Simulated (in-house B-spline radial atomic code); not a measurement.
## Ionising U⁴⁺ with different functionals

Computed with an all-electron radial atomic-structure program (B-spline basis): four-component Dirac-Coulomb Hamiltonian, Fermi nucleus of rms radius 5.8571 fm, spin-restricted, spherical fractional occupations for the functionals. The ionisation energy is the difference of two self-consistent energies, [Rn] 5f2 → [Rn] 5f1, without Breit or QED terms; ε is the level of the shell that loses the electron (mean over j). The electron is taken from both j subshells in proportion to 2j + 1, so the result is a j average, not the step between ground levels.

Hybrids are left out here: with spherical fractional occupations of an open shell their exact exchange keeps a self-interaction that integer-occupation calculations don't have.

```json
{"method": "LDA VWN5", "rung": "LDA", "ΔSCF (eV)": "47.38", "-ε(5f) (eV)": "39.80"}
{"method": "relativistic LDA", "rung": "LDA", "ΔSCF (eV)": "47.56", "-ε(5f) (eV)": "39.97"}
{"method": "LDA PW92", "rung": "LDA", "ΔSCF (eV)": "47.37", "-ε(5f) (eV)": "39.79"}
{"method": "LDA exchange-only", "rung": "LDA", "ΔSCF (eV)": "45.61", "-ε(5f) (eV)": "38.08"}
{"method": "PBE", "rung": "GGA", "ΔSCF (eV)": "47.10", "-ε(5f) (eV)": "39.53"}
{"method": "PBEsol", "rung": "GGA", "ΔSCF (eV)": "?", "-ε(5f) (eV)": "?"}
{"method": "BLYP", "rung": "GGA", "ΔSCF (eV)": "?", "-ε(5f) (eV)": "?"}
{"method": "RPBE", "rung": "GGA", "ΔSCF (eV)": "47.06", "-ε(5f) (eV)": "39.48"}
{"method": "PW91", "rung": "GGA", "ΔSCF (eV)": "47.18", "-ε(5f) (eV)": "39.60"}
{"method": "BP86", "rung": "GGA", "ΔSCF (eV)": "47.20", "-ε(5f) (eV)": "39.62"}
{"method": "AM05", "rung": "GGA", "ΔSCF (eV)": "47.18", "-ε(5f) (eV)": "39.60"}
{"method": "OLYP", "rung": "GGA", "ΔSCF (eV)": "47.45", "-ε(5f) (eV)": "39.83"}
```

Question: What does BLYP give?

Answer: ΔSCF 46.86 eV, and -ε(5f) = 39.29 eV.

Question: What does PBEsol give?

Answer: ΔSCF 47.15 eV, and -ε(5f) = 39.58 eV.

Question: How do they compare with the NIST value?

Answer: NIST lists 46 eV ± 1.9 (tabulated theory, ground level to ground level). Errors run from -0.39 to +1.56 eV; all lie within about twice that uncertainty, so the table can't rank the methods.

Time and hardware: 12 timed runs behind this took 2.7 to 3.2 s of wall time each (median 2.9 s), on one thread (processor not recorded).
